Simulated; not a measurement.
`C[SiH]([SiH3])[S][AlH2]` + `C=N` → `C=N[SiH](C)[SiH3]` + `[AlH2][SH]`  (ligand exchange at the Si–S bond)

Gas-phase electronic energies from the program, PBE0-D4/def2-TZVP geometries. CCSD(T)/CBS is the MP2 limit (def2-TZVPP, def2-QZVPP) plus CCSD(T) − MP2 in def2-TZVPP, frozen cores. This one scheme is used for every species. DFT in def2-TZVPP. B3LYP here is the variant with VWN-RPA as its local correlation; programs differ in this. Each species was taken in one conformer, which may not be the lowest. Close contacts that the SMILES don't draw, and that count in the energies: H···Al 1.96 Å in `C[SiH]([SiH3])[S][AlH2]`.

| species | B3LYP energy (Eh) |
| --- | --- |
| `C[SiH]([SiH3])[S][AlH2]` | -1263.33394 |
| `C=N` | -94.67340 |
| `C=N[SiH](C)[SiH3]` | -715.48287 |
| `[AlH2][SH]` | -642.51708 |

(1) Work out ΔE.

Largest T1 diagnostic among the species: 0.013.

Results:

(1) ΔE = (-715.48287) + (-642.51708) − (-1263.33394) − (-94.67340) = 0.00739 Eh = +4.6 kcal/mol. CCSD(T)/CBS gives +9.1 kcal/mol.

In def2-TZVPP, CCSD(T) changes the Hartree–Fock value by +6.1 kcal/mol (the triples alone add +1.1 kcal/mol) and MP2 changes it by +7.0 kcal/mol. The D4 term adds +1.9 kcal/mol with B3LYP and +1.1 kcal/mol with PBE0; it sums over pairs of atoms, weighted by their polarisabilities, and B3LYP, whose exchange is more repulsive, gets the larger term.

Wall-clock times of runs on species here (5 to 14 atoms): PBE0-D4/def2-TZVPP single point (4 runs), 0.8 to 7 s each; CCSD(T)/def2-TZVPP single point (4 runs), 2.5 s to 22 min each. They ran on 2 to 4 threads of Arm Neoverse N1 or Arm Neoverse V1 (where recorded). Some hosts were shared, and the program was a development build.
